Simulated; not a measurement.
One start relaxed at several levels (unnamed code in def2-TZVP with def2 ECPs; the program runs unrestricted): PtS, multiplicity 3.

```xyz
2

Pt    -0.0156    -0.0382    -1.0799
S      0.0156     0.0382     1.0799
```
Charge 0, spin multiplicity 3.

Bonds are judged by distance (1.2 times the sum of covalent radii, 1.32 for bridging hydrogen, 1.5 where pieces are held stiffly; atoms across a flat four-ring of two O, N, S or halogen bridges, and doubly bridged s-block atoms, are not joined).

The multiplicity alone is fixed; the levels may sit in different spatial states. CCSD(T) was run as well and is left out as doubtful (T1 = 0.054).

```json
[
 {"level": "PBE", "first stationary point": "minimum", "lowering from it (kcal/mol)": "0.0", "final structure": "same bonds", "point group": "C∞v", "Pt–S bonds (Å)": "2.059", "lowest mode (cm⁻¹)": "508", "rough cost (core-s, shared machine)": "40"},
 {"level": "r2SCAN", "first stationary point": "minimum", "lowering from it (kcal/mol)": "0.0", "final structure": "same bonds", "point group": "C∞v", "Pt–S bonds (Å)": "2.043", "lowest mode (cm⁻¹)": "530", "rough cost (core-s, shared machine)": "100"},
 {"level": "B3LYP (VWN5)", "first stationary point": "minimum", "lowering from it (kcal/mol)": "0.0", "final structure": "same bonds", "point group": "C∞v", "Pt–S bonds (Å)": "2.065", "lowest mode (cm⁻¹)": "504", "rough cost (core-s, shared machine)": "40"},
 {"level": "PBE0", "first stationary point": "minimum", "lowering from it (kcal/mol)": "0.0", "final structure": "same bonds", "point group": "C∞v", "Pt–S bonds (Å)": "2.042", "lowest mode (cm⁻¹)": "530", "rough cost (core-s, shared machine)": "40"}
]
```

No other multiplicity that converged ends lower. Spin–orbit coupling is left out, which matters for heavy atoms.
PBE: At the end point <S²> = 2.00.
r2SCAN, B3LYP (VWN5), PBE0: At the end point <S²> = 2.01.
